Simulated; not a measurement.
Harmonic frequencies (cm⁻¹) at PBE0-D4/def2-TZVP from the program: 31, 85, 124, 199, 330, 375, 401, 435, 438, 531, 574, 599, 656, 706, 772, 876, 922, 931, 936, 939, 1263, 1399, 1635, 2160, 2208, 2229, 2232, 2253, 3556, 3700.

Each molecule was computed in one conformer, which needn't be the lowest.

Problem. Which molecule is it?
A. `S[SiH]1C[SiH2]N1`
B. `NC(=S)[SiH2][SiH3]`
C. `CB(O)[SiH2][AlH2]`
D. `CC1N=C1N`

Solution. B.

Wall-clock times of runs on species here: PBE0-D4/def2-TZVP vibrational analysis (4 runs), 76 s to 3.4 min each. They ran on 4 threads of AMD EPYC 9R45 or Arm Neoverse V1 (where recorded). Some shared hosts; development build.
